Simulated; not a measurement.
All-electron atom: Rg I in [Rn] 5f14 6d9.5 7s1 7p0.5 (fractional occupations, a model configuration). Calculated with a radial shooting solver on a logarithmic mesh with Libxc functionals: scalar-relativistic Kohn-Sham, PW91, spin-polarised, spherical densities, finite nucleus; open shells are filled with parallel spins first (spin-orbit coupling, left out, can overturn this in heavy ions); Fermi nuclear charge, rms radius 6.05 fm (estimated from 0.836 A^(1/3) + 0.57 fm).

Local quantities along the radius. ELF = 1/(1 + alpha^2) is the electron localisation function; alpha = (tau - tau_W)/tau_unif compares the Pauli kinetic energy density with that of the uniform gas (summed over spins). tau is taken from the large components.

r (bohr),ELF,alpha
0.0004509,1.000,0.01034
0.000631,1.000,0.01273
0.0008759,1.000,0.01617
0.001226,1.000,0.02162
0.001702,0.999,0.03040
0.002381,0.998,0.04655
0.003305,0.994,0.07785
0.004625,0.978,0.1495
0.006421,0.906,0.3228
0.008985,0.637,0.7557
0.01257,0.352,1.357
0.01745,0.419,1.177
0.02442,0.692,0.6675
0.0339,0.735,0.6007
0.04744,0.443,1.121
0.06586,0.415,1.186
0.09216,0.692,0.6675
0.1279,0.463,1.077
0.179,0.461,1.082
0.2505,0.697,0.6587
0.3478,0.317,1.468
0.4866,0.592,0.8303
0.6756,0.563,0.8818
0.9453,0.446,1.114
1.312,0.552,0.9002
1.836,0.473,1.056
2.549,0.354,1.351
3.567,0.178,2.147
4.992,0.060,3.964
6.929,0.044,4.642
9.697,0.018,7.388
13.46,0.001,28.77

On this mesh the ELF has minima near r = 0.015, 0.056, 0.15, 0.35, 0.95 bohr, which separate the shells, and maxima near 0.029 (0.75), 0.092 (0.69), 0.25 (0.70), 0.57 (0.65), 1.3 (0.55).

Timing: the run behind this took 0.39 s on one thread (processor not recorded).
